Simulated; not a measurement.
Basis sets compared for Ag13C4O4⁻ (started as a model of: Ag13(CO)4). Total charge -1; singlet. Geometry PBE-D4/def2-SVP. The program on 2 threads of AMD EPYC 7R13 on a shared host and a share (18 GiB) of an NVIDIA H100 80GB HBM3; times are rough, and most runs start from earlier orbitals.

```xyz
21

Ag    0.000    0.000    0.001
Ag   -2.572    0.397   -0.923
Ag   -1.227   -2.317   -0.866
Ag    1.228    2.318    0.867
Ag    2.572   -0.397    0.925
Ag    2.115    1.017   -1.478
Ag   -0.500   -0.305   -2.710
Ag    0.501    0.306    2.712
Ag   -2.116   -1.016    1.479
Ag    0.525   -2.383    1.443
Ag    1.601   -1.909   -1.349
Ag   -1.602    1.910    1.351
Ag   -0.525    2.384   -1.441
C    -4.411    0.977   -1.538
O    -5.475    1.249   -1.906
C    -1.870   -4.153   -1.425
O    -2.290   -5.178   -1.762
C     1.868    4.155    1.429
O     2.286    5.180    1.768
C     4.414   -0.979    1.532
O     5.479   -1.254    1.891
```

In the def2 sets Ag takes a core potential; there is no spin–orbit coupling. Single mean-field runs in def2-SVP, def2-TZVP are fitted with def2-universal-jkfit. This restricted singlet of an open-shell metal (gap down to 0.43 eV) wasn't tested against broken symmetry. The restricted singlet is unstable towards broken spin symmetry in Hartree–Fock (as tested in another run); at PBE-D4/def2-TZVP, PBE0-D4/def2-SVP, PBE0-D4/def2-TZVP this wasn't settled.

| level | functions | energy (Eh) | HOMO (eV) | LUMO (eV) | wall time |
| --- | --- | --- | --- | --- | --- |
| PBE-D4/def2-SVP (with forces) | 515 | -2363.7516 | -1.08 | -0.66 | 9.5 s |
| PBE0-D4/def2-SVP (with forces) | 515 | -2363.4110 | -1.31 | -0.01 | 8.5 s |

(1) Estimate the rows for PBE-D4/def2-TZVP, PBE0-D4/def2-TZVP.

Answers

(1) 
```tsv
level	functions	energy (Eh)	HOMO (eV)	LUMO (eV)	wall time
PBE-D4/def2-TZVP	768	-2364.7946	-1.16	-0.73	8.5 s
PBE0-D4/def2-TZVP	768	-2364.4318	-1.37	-0.05	11 s
```
